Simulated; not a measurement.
Reactions of ClH5NOSbSi (`N[Si](O)(Cl)[SbH2]`).

Isolated molecules relaxed with PBE0-D4/def2-TZVP; ΔE leaves out vibrations. CCSD(T)/CBS is the MP2 limit (def2-TZVPP, def2-QZVPP) plus CCSD(T) − MP2 in def2-TZVPP, frozen cores. This one scheme is used for every species. DFT in def2-TZVPP. def2 core potentials past Kr. For Sb, Te outer-core shells are correlated without core-valence functions, which leaves a few kJ/mol of doubt a bond. Each species was taken in one conformer, which may not be the lowest.

| reaction | B2PLYP (kJ/mol) | MP2/CBS(def2) (kJ/mol) | r2SCAN-D4 (kJ/mol) | CCSD(T)/CBS(def2) (kJ/mol) |
| --- | --- | --- | --- | --- |
| `N[Si](O)(Cl)[SbH2]` + `C=CC(C)S` → `C=C[Si](N)(O)Cl` + `C[CH](S)[SbH2]` | 28 | 26 | 33 | 26 |
| `N[Si](O)(Cl)[SbH2]` + H₂Te → `[SbH2][TeH]` + `N[SiH](O)Cl` | -55 | -56 | -49 | -52 |
| `N[Si](O)(Cl)[SbH2]` + `N[SiH3]` → `[SiH3][NH][SbH2]` + `N[SiH](O)Cl` | 36 | 42 | 45 | 39 |
| `N[Si](O)(Cl)[SbH2]` + `OB(O)Cl` → `N[Si](O)(Cl)Cl` + `O[B](O)[SbH2]` | 23 | 24 | 27 | 23 |
| `N[Si](O)(Cl)[SbH2]` + `CCN(C)C` → `C[N](C)[SbH2]` + `CC[Si](N)(O)Cl` | 5 | 3 | 7 | 4 |

Largest T1 diagnostic: 0.014, for `O[B](O)[SbH2]`.

Wall-clock times of runs on species here: PBE0-D4/def2-TZVP vibrational analysis (11 runs), 1.5 s to 4 min each. They ran on 2 to 4 threads of various AMD EPYC and Arm Neoverse processors (where recorded), plus one NVIDIA H100 GPU for 2 of the runs. Some shared hosts and GPUs; development build.
